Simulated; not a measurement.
All-electron atom: Sm XX in [Kr] 4d7. Calculated with a radial shooting solver on a logarithmic mesh with Libxc functionals: Dirac Kohn-Sham, relativistic LDA (MacDonald-Vosko exchange, VWN5 correlation), spin-unpolarised, spherical densities, finite nucleus; open shells fill j = l - 1/2 first; Fermi nuclear charge, rms radius 5.0819 fm.

Normalised radial functions P(r) = r R(r) (large component), r in bohr:

r          3d3/2    4d3/2    4d5/2
0.002775  0.0004   0.0002   0.0001
0.003556  0.0007   0.0004   0.0002
0.004557  0.0013   0.0007   0.0005
0.005839  0.0025   0.0014   0.0009
0.007483  0.0048   0.0026   0.0019
0.009589  0.0090   0.0049   0.0038
0.01229   0.0171   0.0092   0.0075
0.01575   0.0321   0.0172   0.0146
0.02018   0.0595   0.0320   0.0279
0.02565   0.1064   0.0571   0.0510
0.03287   0.1893   0.1013   0.0924
0.04212   0.3259   0.1735   0.1611
0.05398   0.5377   0.2839   0.2678
0.06917   0.8406   0.4373   0.4182
0.08864   1.2283   0.6223   0.6030
0.1136    1.6509   0.7960   0.7813
0.1456    2.0026   0.8743   0.8710
0.1865    2.1437   0.7468   0.7608
0.2371    1.9828   0.3523   0.3839
0.3039    1.5270  -0.2999  -0.2578
0.3894    0.9394  -0.9952  -0.9581
0.499     0.4382  -1.4239  -1.4066
0.6395    0.1450  -1.3835  -1.3894
0.8195    0.0313  -0.9611  -0.9793
1.05      0.0039  -0.4633  -0.4790
1.346     0.0002  -0.1438  -0.1511
1.724     0.0000  -0.0258  -0.0276

3d3/2: eigenvalue -1565.4 eV, 0 radial nodes, <r> = 0.228 bohr, 90 % of the charge inside 0.356 bohr. 4d3/2: eigenvalue -569.99 eV, 1 radial node at r = 0.273 bohr, <r> = 0.595 bohr, 90 % of the charge inside 0.874 bohr. 4d5/2: eigenvalue -563.84 eV, 1 radial node at r = 0.277 bohr, <r> = 0.601 bohr, 90 % of the charge inside 0.883 bohr.

Timing: the run behind this took 0.11 s on one thread (processor not recorded).
